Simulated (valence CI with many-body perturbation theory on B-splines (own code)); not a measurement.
E1 line list for Hs²⁵⁺

Calculated by configuration interaction combined with many-body perturbation theory (CI+MBPT): five valence electrons over a frozen Dirac-Fock core [Xe] 4f14 5d10, radial functions for each j: 7 s, 7 p, 7 d, 7 f, 4 g, 2 h, with the one-electron correlation potential Σ1, the two-electron term Σ2, the three-electron term Σ3, Breit, model QED; selected CI, second order for the rest, scaled by the run's own slope (own B-spline code, finite nucleus).

No measured levels were compared; by estimate terms of the open shell hold to a few per cent of their energy, and close levels can change places; configurations with another count of f electrons can be misplaced by thousands of cm⁻¹. Among the levels kept, up to 1100 cm⁻¹ of a level comes from second order outside the variational space, and about a tenth of that is noise between levels of different J, which matters for small intervals. The start configuration was taken from a lighter ion of the sequence.

Lines 201 to 250 of 528 in falling wavelength, among levels below 27.882 eV, chosen from the strongest by gf and those to the six lowest levels. Wavelengths and rates use the calculated energies, so an error of 2000 cm⁻¹ moves a line at 1295 Å by 2.6 % and its rate by three times that or more. Electric multipoles are in the length gauge, E1 and E2 with the static RPA response of the core. Weak lines are less certain than strong ones. Lines between different terms over intervals too small for the method are left out, as are lines whose strength nearly cancels. Where a level lies close to another of its J and parity, the split of strength between their lines is uncertain. The highest levels of a list are the least certain.

Levels are named by their leading jj configuration (3d3/2^4 stands for four electrons in 3d with j = 3/2), which in mixed levels can hold well under half, so a name can repeat and another be missing. Letters in brackets count levels of one name in rising energy.

```csv
λ vac (Å),Upper,Lower,A (s⁻¹),S (a.u.)
1295,(5f5/2^3 5f7/2^2) J=17/2,(5f5/2^2 5f7/2^2 6s) J=15/2 [a],9.19e+03,1.77e-04
1292,(5f5/2^4 5f7/2) J=13/2,(5f5/2^3 5f7/2 6s) J=15/2 [a],2.06e+04,3.07e-04
1292,(5f5/2^3 5f7/2 6s) J=5/2 [c],(5f5/2^3 6s^2) J=5/2,8.80e+04,5.62e-04
1292,(5f5/2^2 5f7/2^2 6s) J=11/2 [k],(5f5/2 5f7/2^2 6s^2) J=11/2 [b],2.22e+04,2.83e-04
1284,(5f5/2^2 5f7/2^2 6s) J=9/2 [j],(5f5/2^2 5f7/2 6s^2) J=7/2 [c],6.90e+04,7.20e-04
1283,(5f5/2 5f7/2^3 6s) J=17/2,(5f5/2 5f7/2^2 6s^2) J=17/2,2.88e+04,5.41e-04
1275,(5f5/2^2 5f7/2^2 6s) J=1/2 [d],(5f5/2 5f7/2^2 6s^2) J=3/2 [b],1.17e+05,2.39e-04
1268,(5f5/2^3 5f7/2 6s) J=9/2 [e],(5f5/2^2 5f7/2 6s^2) J=9/2 [a],3.12e+04,3.14e-04
1266,(5f5/2 5f7/2^3 6s) J=5/2 [b],(5f5/2 5f7/2^2 6s^2) J=3/2 [b],3.36e+04,2.02e-04
1265,(5f5/2^3 5f7/2 6s) J=9/2 [d],(5f5/2^2 5f7/2 6s^2) J=11/2 [a],5.99e+03,5.98e-05
1261,(5f5/2^3 5f7/2^2) J=9/2 [a],(5f5/2^3 5f7/2 6s) J=9/2 [d],1.43e+04,1.41e-04
1253,(5f5/2^4 5f7/2) J=11/2 [b],(5f5/2^3 5f7/2 6s) J=11/2 [c],1.09e+05,1.27e-03
1250,(5f5/2^5) J=5/2,(5f5/2^4 6s) J=7/2,7.41e+03,4.28e-05
1245,(5f5/2^2 5f7/2^2 6s) J=7/2 [l],(5f5/2 5f7/2^2 6s^2) J=5/2 [b],4.29e+04,3.27e-04
1235,(5f5/2^2 5f7/2^2 6s) J=5/2 [h],(5f5/2 5f7/2^2 6s^2) J=7/2 [a],3.79e+04,2.11e-04
1234,(5f5/2^4 5f7/2) J=11/2 [a],(5f5/2^3 5f7/2 6s) J=13/2 [a],3.50e+04,3.90e-04
1232,(5f5/2^2 5f7/2^2 6s) J=7/2 [b],(5f5/2^2 5f7/2 6s^2) J=7/2 [b],4.22e+04,3.12e-04
1228,(5f5/2^3 5f7/2^2) J=15/2 [b],(5f5/2^2 5f7/2^2 6s) J=17/2 [a],1.03e+04,1.51e-04
1225,(5f5/2^2 5f7/2^2 6s) J=5/2 [c],(5f5/2^2 5f7/2 6s^2) J=7/2 [b],9.49e+04,5.17e-04
1223,(5f5/2 5f7/2^3 6s) J=7/2 [a],(5f5/2^2 5f7/2 6s^2) J=7/2 [c],5.94e+04,4.29e-04
1223,(5f5/2^4 5f7/2) J=3/2 [b],(5f5/2^3 5f7/2 6s) J=3/2 [c],9.58e+04,3.46e-04
1215,(5f5/2^2 5f7/2^2 6s) J=5/2 [i],(5f5/2 5f7/2^2 6s^2) J=3/2 [a],4.92e+04,2.61e-04
1213,(5f5/2 5f7/2^3 6s) J=15/2 [c],(5f5/2 5f7/2^2 6s^2) J=13/2 [b],5.11e+04,7.20e-04
1211,(5f5/2^2 5f7/2^2 6s) J=5/2 [a],(5f5/2^2 5f7/2 6s^2) J=3/2 [a],3.52e+04,1.85e-04
1211,(5f5/2^2 5f7/2^2 6s) J=17/2 [b],(5f5/2^2 5f7/2 6s^2) J=15/2,4.35e+04,6.86e-04
1203,(5f5/2^3 5f7/2 6s) J=9/2 [a],(5f5/2^3 6s^2) J=9/2,1.27e+04,1.09e-04
1193,(5f5/2^3 5f7/2^2) J=11/2,(5f5/2^3 5f7/2 6s) J=9/2 [d],3.12e+04,3.14e-04
1186,(5f5/2^2 5f7/2^2 6s) J=9/2 [k],(5f5/2^2 5f7/2 6s^2) J=7/2 [c],7.52e+04,6.19e-04
1178,(5f5/2^4 5f7/2) J=3/2 [b],(5f5/2^3 5f7/2 6s) J=5/2 [d],9.58e+04,3.09e-04
1175,(5f5/2^2 5f7/2^2 6s) J=11/2 [e],(5f5/2^2 5f7/2 6s^2) J=11/2 [b],3.93e+04,3.78e-04
1174,(5f5/2 5f7/2^3 6s) J=15/2 [a],(5f5/2 5f7/2^2 6s^2) J=13/2 [a],2.95e+04,3.76e-04
1173,(5f5/2^3 5f7/2^2) J=9/2 [b],(5f5/2^3 5f7/2 6s) J=7/2 [d],2.74e+04,2.18e-04
1172,(5f5/2^2 5f7/2^2 6s) J=15/2 [f],(5f5/2 5f7/2^2 6s^2) J=15/2,3.20e+04,4.06e-04
1169,(5f5/2^2 5f7/2^2 6s) J=7/2 [d],(5f5/2^2 5f7/2 6s^2) J=5/2 [b],4.52e+04,2.85e-04
1169,(5f5/2^2 5f7/2^2 6s) J=13/2 [h],(5f5/2 5f7/2^2 6s^2) J=13/2 [b],2.06e+04,2.27e-04
1168,(5f5/2^3 5f7/2 6s) J=5/2 [f],(5f5/2^2 5f7/2 6s^2) J=7/2 [b],3.20e+04,1.51e-04
1165,(5f5/2^3 5f7/2^2) J=5/2 [a],(5f5/2^3 5f7/2 6s) J=5/2 [d],1.00e+05,4.70e-04
1163,(5f5/2^3 5f7/2 6s) J=7/2 [f],(5f5/2^2 5f7/2 6s^2) J=7/2 [a],2.23e+04,1.38e-04
1159,(5f5/2^4 5f7/2) J=3/2 [b],(5f5/2^3 5f7/2 6s) J=5/2 [c],4.49e+04,1.38e-04
1159,(5f5/2^2 5f7/2^2 6s) J=5/2 [i],(5f5/2 5f7/2^2 6s^2) J=7/2 [a],8.15e+04,3.76e-04
1158,(5f5/2^2 5f7/2^2 6s) J=5/2 [j],(5f5/2^2 5f7/2 6s^2) J=7/2 [c],4.45e+04,2.05e-04
1155,(5f5/2 5f7/2^3 6s) J=9/2 [b],(5f5/2 5f7/2^2 6s^2) J=9/2 [b],3.40e+04,2.59e-04
1146,(5f5/2^2 5f7/2^2 6s) J=15/2 [c],(5f5/2^2 5f7/2 6s^2) J=15/2,1.24e+04,1.48e-04
1144,(5f5/2^2 5f7/2^2 6s) J=13/2 [g],(5f5/2 5f7/2^2 6s^2) J=15/2,5.48e+04,5.67e-04
1138,(5f5/2^2 5f7/2^2 6s) J=11/2 [g],(5f5/2^2 5f7/2 6s^2) J=9/2 [b],1.58e+05,1.38e-03
1137,(5f5/2^2 5f7/2^2 6s) J=7/2 [j],(5f5/2 5f7/2^2 6s^2) J=9/2 [a],2.57e+04,1.49e-04
1136,(5f5/2^2 5f7/2^2 6s) J=9/2 [j],(5f5/2 5f7/2^2 6s^2) J=7/2 [a],3.17e+04,2.30e-04
1135,(5f5/2^2 5f7/2^2 6s) J=13/2 [e],(5f5/2^2 5f7/2 6s^2) J=11/2 [b],2.44e+04,2.46e-04
1130,(5f5/2^2 5f7/2^2 6s) J=7/2 [f],(5f5/2^2 5f7/2 6s^2) J=9/2 [b],4.66e+04,2.66e-04
1127,(5f5/2^2 5f7/2^2 6s) J=13/2 [a],(5f5/2^2 5f7/2 6s^2) J=11/2 [a],7.79e+03,7.71e-05
```

Time and hardware: the run behind this took 29 min of wall time on one thread of Intel Xeon at 2.3 GHz. The host was shared, so the time is rough.
